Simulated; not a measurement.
Input:

Input:
```yaml
crystal:
  periodic: [false, false, false]
  atoms:
    - {symbol: Be, position_ang: [-0.40049805, -0.18242811, 0.08419416]}
    - {symbol: H, position_ang: [1.01339414, 0.07642723, 0.21699993]}
    - {symbol: H, position_ang: [0.58859805, 0.65328523, -0.55377658]}
basis:
  gaussian:
    orbitals: def2-TZVPD
hamiltonian:
  xc: {name: B2GP-PLYP}
magnetization: {spin_polarized: true, initial_magnetization: 2}
correlation: {electrons: outside_noble_gas}
```

Problem. What final total energy does it print?

Solution. -15.74947 Eh (B2GP-PLYP/def2-TZVPD). The basis has 40 functions.
